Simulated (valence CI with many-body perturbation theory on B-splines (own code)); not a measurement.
## Level structure of Ds60+

Level of theory: valence CI with perturbative core correlation (CI+MBPT): four valence electrons over a frozen Dirac-Fock core [Kr] 4d10, radial functions for each j: 7 s, 7 p, 7 d, 7 f, 4 g, 2 h, with the one-electron correlation potential Σ1 (screened to all orders), the two-electron term Σ2, the three-electron term Σ3, Breit, model QED; selected single and double excitations, second order for the rest, scaled by the run's own slope (own B-spline code, finite nucleus).

No measured spectrum was set against this ion. As an estimate, large intervals hold to a few tenths of a per cent, small ones and those within an open d or f shell to about a per cent. The list stops below the first excitations out of the core. The start configuration was taken from a lighter ion of the sequence.

Levels 91 to 107 of 107, with energies above the lowest level, (4f5/2^4) J=4. "Leading %" is the weight of the configuration and term that name the level; weights of strongly mixed levels are sums over their largest components and can fall short. In the jj column 3d3/2^4 stands for four electrons in 3d with j = 3/2. Lifetimes count E1, E2, E3, M1 and M2 decay at the calculated energies, and are blank where another channel may lead or the interval is too uncertain; long ones can be off by a factor of two.

| No. | Configuration | Term | J | E (eV) | Leading % | Leading jj | g | Lifetime |
| --- | --- | --- | --- | --- | --- | --- | --- | --- |
| 91 | 4f4 | 1F | 3 | 142.47 | 50 | 4f5/2 4f7/2^3 (97 %) | 1.037 | 1.33 μs |
| 92 | 4f4 | 3G | 5 | 142.70 | 43 | 4f5/2 4f7/2^3 (96 %) | 1.066 | 1.08 μs |
| 93 | 4f4 | 1G | 4 | 151.67 | 56 | 4f5/2 4f7/2^3 (85 %) | 1.057 | 1.16 μs |
| 94 | 4f4 | 3F | 3 | 152.95 | 66 | 4f5/2 4f7/2^3 (99 %) | 1.076 | 1.09 μs |
| 95 | 4f4 | 1I | 6 | 153.38 | 60 | 4f5/2 4f7/2^3 (98 %) | 1.024 | 1.03 μs |
| 96 | 4f4 | 3H | 5 | 155.57 | 49 | 4f5/2 4f7/2^3 (94 %) | 1.018 | 1.25 μs |
| 97 | 4f4 | 3P | 1 | 157.42 | 82 | 4f5/2 4f7/2^3 (99 %) | 1.336 | 933 ns |
| 98 | 4f4 | 3K | 8 | 158.07 | 48 | 4f7/2^4 (98 %) | 1.107 | 604 ns |
| 99 | 4f4 | 1S | 0 | 159.68 | 77 | 4f5/2 4f7/2^3 (60 %) |  | 1.47 μs |
| 100 | 4f4 | 1D | 2 | 159.76 | 59 | 4f5/2 4f7/2^3 (69 %) | 1.110 | 1.09 μs |
| 101 | 4f4 | 3G | 5 | 167.07 | 36 | 4f7/2^4 (92 %) | 1.097 | 598 ns |
| 102 | 4f4 | 1D | 2 | 167.37 | 29 | 4f7/2^4 (91 %) | 1.109 | 600 ns |
| 103 | 4f4 | 3H | 6 | 175.69 | 50 | 4f7/2^4 (95 %) | 1.110 | 519 ns |
| 104 | 4f4 | 3F | 4 | 176.92 | 41 | 4f7/2^4 (96 %) | 1.130 | 524 ns |
| 105 | 4f4 | 1G | 4 | 178.49 | 29 | 4f7/2^4 (90 %) | 1.066 | 563 ns |
| 106 | 4f4 | 1D | 2 | 187.56 | 36 | 4f7/2^4 (88 %) | 1.079 | 511 ns |
| 107 | 4f4 | 3P | 0 | 204.38 | 52 | 4f7/2^4 (88 %) |  | 411 ns |

Where two levels of one J and parity lie close, their mixing, g and order are uncertain.

Time and hardware: the calculation behind this took 2.1 min on one thread of Intel Xeon at 2.3 GHz. The host was shared, so the time is rough.
